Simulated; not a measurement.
Reactions of CH$_{9}$AlBNSi, SMILES `BC[SiH2][NH][AlH2]`.

Calculated with an electronic-structure code (gas phase, PBE0-D4/def2-TZVP geometries, no zero-point term in ΔE). CCSD(T)/CBS is the MP2 limit (def2-TZVPP, def2-QZVPP) plus CCSD(T) − MP2 in def2-TZVPP, frozen cores. This one scheme is used for every species, atoms too. No spin–orbit coupling; open shells (•) take unrestricted orbitals. Spin–orbit coupling would lower the free atoms: a little for Al, B, C, Si. Each species was taken in one conformer, which may not be the lowest. Close contacts that the SMILES don't draw, and that count in the energies: H···Al 1.95 Å in `BN([SiH3])[CH2][AlH2]`; O···B 1.73 Å in `BC(=O)CO`; Al···F 2.01 Å in `FC[SiH2][NH][AlH2]`.

(1) Order these by ΔE at CCSD(T)/CBS, lowest first. (Best estimate.)
A. `BC[SiH2][NH][AlH2]` + `CNN` → `BNC` + `NC[SiH2][NH][AlH2]`
B. `BC[SiH2][NH][AlH2]` → Al• + B• + C• + 9 H• + N• + Si•
C. `BC[SiH2][NH][AlH2]` + `OB(F)O[SiH3]` → `[AlH2][NH][SiH2]O[SiH3]` + `BCB(O)F`
D. `BC[SiH2][NH][AlH2]` + `F[SiH2]N[SiH3]` → `BN([SiH3])[SiH2]F` + `C[SiH2][NH][AlH2]`
E. `BC[SiH2][NH][AlH2]` + `NC(=O)CO` → `BC(=O)CO` + `NC[SiH2][NH][AlH2]`
F. `BC[SiH2][NH][AlH2]` + `C=C(O)[SiH3]` → `BC[SiH2]O` + `C=C([SiH3])[NH][AlH2]`
G. `BC[SiH2][NH][AlH2]` + `FB1CN1` → `BB1CN1` + `FC[SiH2][NH][AlH2]`
H. `BC[SiH2][NH][AlH2]` → `BN([SiH3])[CH2][AlH2]`

Largest T1 diagnostic: 0.018, for Al•.

## Answers

(1) A (-2.09 eV), D (-1.04 eV), F (-0.59 eV), C (+0.04 eV), H (+0.59 eV), E (+1.45 eV), G (+2.28 eV), B (+48.76 eV).

Wall times of runs on species here (7 to 14 atoms): PBE0-D4/def2-TZVPP single point (19 runs), 0.85 to 6 s each on 2 to 4 threads; CCSD(T)/def2-TZVPP single point (19 runs), 2 s to 17 min each on 2 to 4 threads, plus one NVIDIA H100 GPU for one of the runs. They ran on various AMD EPYC, Arm Neoverse and Intel Xeon processors (where recorded). Some hosts and some GPUs were shared with other jobs. The program was a development build.
